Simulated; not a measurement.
Values are calculated unless marked as measured or tabulated.
Task: Species: Pu49+. Configuration: [Kr] 4d9. Level of theory: Dirac Kohn-Sham, PBE, spin-unpolarised, spherical densities, point nucleus; open shells fill j = l - 1/2 first (a radial shooting solver on a logarithmic mesh with Libxc functionals). Some entries of the table are withheld. Estimate them.

orbital,occ.,eigenvalue (Ry),<r> (bohr),r(max) (bohr)
1s1/2,2,-9148.634,0.01320,0.007793
2s1/2,2,-1863.852,0.05462,0.04692
2p1/2,2,-1803.981,0.04412,0.03330
2p3/2,4,-1490.506,0.05463,0.04251
3s1/2,2,-600.8245,0.1414,0.1322
3p1/2,2,-574.2040,0.1327,0.1223
3p3/2,4,-500.2466,0.1508,0.1402
3d3/2,4,(1),0.1299,0.1077
3d5/2,6,(2),0.1352,0.1124
4s1/2,2,-264.7826,0.2900,0.2844
4p1/2,2,-252.8590,0.2857,0.2791
4p3/2,4,-229.5703,0.3140,0.3087
4d3/2,4,-211.3512,0.3020,0.2922
4d5/2,5,-206.7190,0.3097,0.3001
5s1/2,0,-147.2651,0.5081,0.5199
5p1/2,0,-141.5880,0.5097,(3)
5p3/2,0,-131.9805,0.5472,(4)

Result: 
(1) 3d3/2 eigenvalue (Ry): -459.3724
(2) 3d5/2 eigenvalue (Ry): -444.5228
(3) 5p1/2 r(max) (bohr): 0.5217
(4) 5p3/2 r(max) (bohr): 0.5637

The calculation behind this needed 0.15 s (wall time) on one thread of Arm Neoverse N1. The host was shared, so the time is rough.
